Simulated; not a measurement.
`CCB[SeH]` + `[SiH3]S` → `CCBS[SiH3]` + H₂Se  (ligand exchange at a B–Se bond)

Isolated molecules relaxed with PBE0-D4/def2-TZVP; ΔE leaves out vibrations. CCSD(T)/CBS is the MP2 limit (def2-TZVPP, def2-QZVPP) plus CCSD(T) − MP2 in def2-TZVPP, frozen cores. DFT in def2-TZVPP. B3LYP here is the variant with VWN-RPA as its local correlation; programs differ in this. For Se outer-core shells are correlated without core-valence functions, which leaves a few kJ/mol of doubt a bond. Scalar relativity is left out up to krypton. One conformer a species, not always the lowest.

`CCB[SeH]`:

Z-matrix (Å, degrees):
```
C
C 1 1.529
H 1 1.093 2 111.2
H 1 1.093 2 111.5 3 120.0
H 1 1.092 2 111.2 3 -119.6
B 2 1.559 1 114.0 3 64.8
H 2 1.094 1 110.7 3 -63.2
H 2 1.102 1 108.7 3 -178.6
Se 6 1.915 2 125.5 1 -139.0
H 6 1.197 2 121.6 1 42.5
H 9 1.472 6 97.4 2 1.9
```

`[SiH3]S`:

Z-matrix (Å, degrees):
```
Si
S 1 2.137
H 1 1.485 2 111.6
H 1 1.485 2 111.6 3 -122.0
H 1 1.482 2 104.8 3 119.0
H 2 1.344 1 94.7 3 60.9
```

`CCBS[SiH3]`:

Cartesian coordinates in Å:
```
C -1.068 2.059 -0.891
C -1.360 0.789 -0.092
B -0.146 -0.184 0.023
S 0.209 -1.025 1.565
Si 1.888 -2.206 0.932
H -1.966 2.668 -1.020
H -0.679 1.820 -1.884
H -0.321 2.679 -0.389
H -1.789 1.033 0.885
H -2.137 0.211 -0.618
H 0.554 -0.400 -0.928
H 1.485 -3.139 -0.148
H 2.348 -2.978 2.113
H 2.982 -1.328 0.451
```

H₂Se:

```xyz
3

Se   -0.047   -0.675    0.104
H    -0.603    0.508    0.771
H     0.650    0.167   -0.874
```

```
             level  ΔE (kJ/mol)
            PBE-D4         -2.5
           PBE0-D4         -2.9
          B3LYP-D4         -3.6
               PBE         -0.3
            r2SCAN         -1.7
SCS-MP2/def2-TZVPP         -0.7
     HF/def2-QZVPP         -1.0
      HF/CBS(def2)         -1.0
```

**Question.** What does CCSD(T)/CBS give? (Best estimate.)

**Answer.** Computed: -0.2 kJ/mol. The listed levels differ from it by -2.3, -2.7, -3.4, -0.1, -1.5, -0.5, -0.8, -0.8 kJ/mol.

Largest T1 diagnostic among the species: 0.012.

The D4 term adds −3.4 kJ/mol with B3LYP and −2.1 kJ/mol with PBE0; it sums over pairs of atoms, weighted by their polarisabilities, and B3LYP, whose exchange is more repulsive, gets the larger term.

CCSD(T)/CBS has its own doubt, a few kJ/mol and more with outer-core shells, so smaller differences from it don't rank the levels.

Wall-clock times of runs on species here (3 to 14 atoms): PBE-D4/def2-TZVPP single point (4 runs), 0.8 to 3.6 s each on 2 to 4 threads; PBE0-D4/def2-TZVPP single point (4 runs), 0.56 to 4.4 s each on 2 to 4 threads; CCSD(T)/def2-QZVPP single point, 7.5 s on 2 threads; PBE0-D4/def2-TZVP relaxation (4 runs), 3.7 to 47 s each on 2 to 4 threads; PBE0-D4/def2-TZVP vibrational analysis (3 runs), 4.5 s to 2.7 min each on 2 to 4 threads; CCSD(T)/def2-TZVPP single point (4 runs), 1.4 s to 15 min each on 2 to 4 threads. They ran on AMD EPYC 7R13 or Arm Neoverse V1 (where recorded). Some hosts were shared, so the times are rough. The program was a development build.
